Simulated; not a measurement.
Born–Oppenheimer molecular dynamics of CH₅FGe (8 atoms, charge 0, multiplicity 1). It starts at the highest image of a converged band. Of that band: Neighbouring images differ by up to 1.8 eV, so the band resolves the path poorly. A vibrational analysis at the climbing image gives one clearly imaginary mode, 1027i cm⁻¹: a first-order saddle point.

All numbers below come from RKS PBE-D4/def2-SVP.

| Property | Result |
| --- | --- |
| ensemble | NVE (velocity Verlet) |
| time step | 0.5 fs |
| steps asked | 200 |
| starting velocities drawn for | 300 K |
| seed | 2222 |

Frames 5 fs apart, positions in Å, forces in eV/Å.

Velocities at 35 fs (Å/ps):

```
Ge -1.48 -2.99 -3.31
F 5.22 4.55 8.15
H 7.87 11.36 32.35
C -0.08 7.42 0.41
H -6.08 8.15 13.23
H -10.35 -6.04 -2.40
H 0.60 13.59 13.66
H 16.92 14.05 22.73
```

```xyz
8
Properties=species:S:1:pos:R:3:forces:R:3 time_fs=35 energy_less_start_eV=-0.154 T=501
Ge 0.069 -0.196 -0.439 -0.56 0.95 0.43
F 1.336 0.447 1.425 0.25 -0.09 -0.10
H 2.121 0.123 1.007 -0.13 0.08 0.12
C -0.889 1.651 -0.567 1.77 0.55 1.29
H -1.390 1.481 -1.488 -1.17 -0.08 -1.56
H -1.626 1.893 0.246 0.45 -0.15 -0.41
H -0.180 2.533 -0.767 -0.66 -0.88 0.31
H -1.065 -0.644 0.611 0.06 -0.37 -0.07
8
Properties=species:S:1:pos:R:3:forces:R:3 time_fs=40 energy_less_start_eV=-0.115 T=450
Ge 0.060 -0.209 -0.455 -0.50 1.22 0.55
F 1.360 0.470 1.467 0.34 -0.14 -0.24
H 2.201 0.167 1.156 -0.28 0.11 0.11
C -0.878 1.687 -0.558 -1.03 -2.23 -1.56
H -1.501 1.530 -1.538 0.87 0.41 1.05
H -1.634 1.854 0.213 -0.10 0.09 0.52
H -0.227 2.533 -0.680 0.71 0.85 -0.26
H -0.978 -0.619 0.713 -0.01 -0.32 -0.18
8
Properties=species:S:1:pos:R:3:forces:R:3 time_fs=45 energy_less_start_eV=-0.120 T=456
Ge 0.050 -0.219 -0.469 -0.28 1.16 0.48
F 1.387 0.492 1.506 -0.48 0.14 -0.07
H 2.254 0.221 1.312 0.47 -0.16 -0.14
C -0.877 1.693 -0.568 0.60 -0.10 1.05
H -1.489 1.652 -1.465 -0.30 0.06 -0.95
H -1.624 1.827 0.257 0.51 0.02 -0.12
H -0.198 2.611 -0.628 -0.48 -0.97 -0.02
H -0.892 -0.666 0.772 -0.05 -0.14 -0.24
8
Properties=species:S:1:pos:R:3:forces:R:3 time_fs=50 energy_less_start_eV=-0.108 T=440
Ge 0.040 -0.224 -0.481 0.02 1.01 0.12
F 1.413 0.515 1.543 0.69 -0.19 -0.23
H 2.329 0.266 1.457 -0.77 0.18 -0.02
C -0.870 1.687 -0.567 -0.69 -1.05 -0.56
H -1.493 1.797 -1.518 0.41 -0.34 0.69
H -1.534 1.809 0.301 -0.27 0.06 0.13
H -0.208 2.551 -0.589 0.80 0.31 -0.02
H -0.821 -0.748 0.779 -0.19 0.03 -0.12
8
Properties=species:S:1:pos:R:3:forces:R:3 time_fs=55 energy_less_start_eV=-0.105 T=436
Ge 0.029 -0.226 -0.493 0.19 0.71 -0.11
F 1.441 0.537 1.578 -0.81 0.20 -0.13
H 2.339 0.321 1.588 0.67 -0.21 -0.11
C -0.870 1.666 -0.568 0.61 0.08 0.63
H -1.454 1.868 -1.496 -0.07 -0.31 0.17
H -1.480 1.806 0.353 -0.15 0.08 -0.38
H -0.092 2.492 -0.552 -0.21 -0.68 -0.03
H -0.793 -0.824 0.757 -0.23 0.13 -0.03
8
Properties=species:S:1:pos:R:3:forces:R:3 time_fs=60 energy_less_start_eV=-0.132 T=470
Ge 0.018 -0.226 -0.505 0.11 0.30 -0.02
F 1.465 0.560 1.612 0.29 -0.05 -0.07
H 2.384 0.354 1.689 -0.47 0.04 -0.17
C -0.859 1.641 -0.556 0.50 -0.39 0.59
H -1.442 1.881 -1.464 0.00 -0.15 -0.18
H -1.473 1.821 0.343 -0.15 0.11 0.02
H 0.016 2.333 -0.525 -0.15 -0.01 -0.08
H -0.817 -0.871 0.725 -0.13 0.17 -0.08
8
Properties=species:S:1:pos:R:3:forces:R:3 time_fs=65 energy_less_start_eV=-0.083 T=407
Ge 0.009 -0.225 -0.518 -0.01 -0.20 0.13
F 1.489 0.583 1.644 -0.18 0.05 -0.11
H 2.395 0.380 1.758 -0.01 -0.07 -0.13
C -0.841 1.607 -0.532 -0.53 -0.18 -0.41
H -1.431 1.856 -1.476 0.74 -0.25 0.55
H -1.494 1.861 0.325 0.18 0.00 0.08
H 0.108 2.179 -0.516 -0.16 0.57 -0.06
H -0.873 -0.881 0.675 -0.03 0.07 -0.05
8
Properties=species:S:1:pos:R:3:forces:R:3 time_fs=70 energy_less_start_eV=-0.055 T=371
Ge -0.001 -0.224 -0.530 0.09 -0.60 0.24
F 1.510 0.607 1.675 -0.55 0.12 -0.17
H 2.405 0.388 1.795 0.36 -0.16 -0.07
C -0.826 1.569 -0.509 1.08 0.55 0.87
H -1.308 1.795 -1.450 -0.39 0.19 -0.95
H -1.481 1.900 0.326 0.19 -0.16 -0.06
H 0.154 2.148 -0.517 -0.81 0.12 0.09
H -0.936 -0.874 0.616 0.02 -0.06 0.04
8
Properties=species:S:1:pos:R:3:forces:R:3 time_fs=75 energy_less_start_eV=0.006 T=293
Ge -0.011 -0.226 -0.541 0.33 -0.99 0.35
F 1.528 0.631 1.704 0.49 -0.19 -0.05
H 2.436 0.373 1.807 -0.68 0.13 -0.18
C -0.798 1.541 -0.478 -0.63 0.96 -1.63
H -1.232 1.754 -1.539 0.19 -0.29 1.34
H -1.445 1.909 0.328 -0.43 -0.15 0.10
H 0.079 2.185 -0.503 0.70 0.64 0.07
H -0.995 -0.881 0.563 0.05 -0.10 0.01
8
Properties=species:S:1:pos:R:3:forces:R:3 time_fs=80 energy_less_start_eV=0.036 T=255
Ge -0.019 -0.230 -0.551 0.59 -1.14 0.45
F 1.547 0.655 1.731 -0.89 0.21 -0.19
H 2.417 0.356 1.789 0.71 -0.30 -0.04
C -0.774 1.534 -0.466 1.20 2.15 1.65
H -1.160 1.674 -1.450 -1.03 0.31 -1.50
H -1.480 1.874 0.332 0.05 -0.36 -0.40
H 0.084 2.309 -0.471 -0.70 -0.85 0.08
H -1.042 -0.909 0.512 0.06 -0.03 -0.06
8
Properties=species:S:1:pos:R:3:forces:R:3 time_fs=85 energy_less_start_eV=0.010 T=289
Ge -0.026 -0.239 -0.559 0.72 -0.78 0.32
F 1.561 0.679 1.757 0.43 -0.31 -0.15
H 2.435 0.314 1.755 -0.60 0.21 -0.07
C -0.738 1.563 -0.441 -2.00 -0.33 -1.69
H -1.238 1.636 -1.508 0.62 0.05 1.34
H -1.534 1.772 0.281 -0.19 0.08 0.34
H 0.010 2.324 -0.423 1.08 1.04 -0.03
H -1.078 -0.944 0.449 -0.06 0.05 -0.05
8
Properties=species:S:1:pos:R:3:forces:R:3 time_fs=90 energy_less_start_eV=0.044 T=245
Ge -0.030 -0.249 -0.567 0.80 -0.25 0.29
F 1.575 0.701 1.781 -0.27 -0.04 -0.15
H 2.404 0.279 1.702 0.11 -0.08 -0.07
C -0.729 1.597 -0.437 0.16 0.55 1.47
H -1.234 1.624 -1.386 -0.44 0.40 -1.51
H -1.592 1.684 0.278 0.76 0.32 0.04
H 0.053 2.441 -0.379 -0.99 -0.99 -0.05
H -1.129 -0.968 0.374 -0.13 0.10 -0.01
```

Of the whole run (100 fs, mean temperature of the second half 341 K): The conserved energy stayed within 0.25 meV per atom of its start (net change 0.1 meV per atom), so the integration is sound. A run of 0.1 ps of so small a system gives no equilibrium averages. The orbitals stay closed-shell, which can raise the energy where a bond breaks towards radicals; this wasn't checked here.

Run time: 3 min on 2 threads of Arm Neoverse V2, with other jobs on the host, peak memory 0.12 GiB.
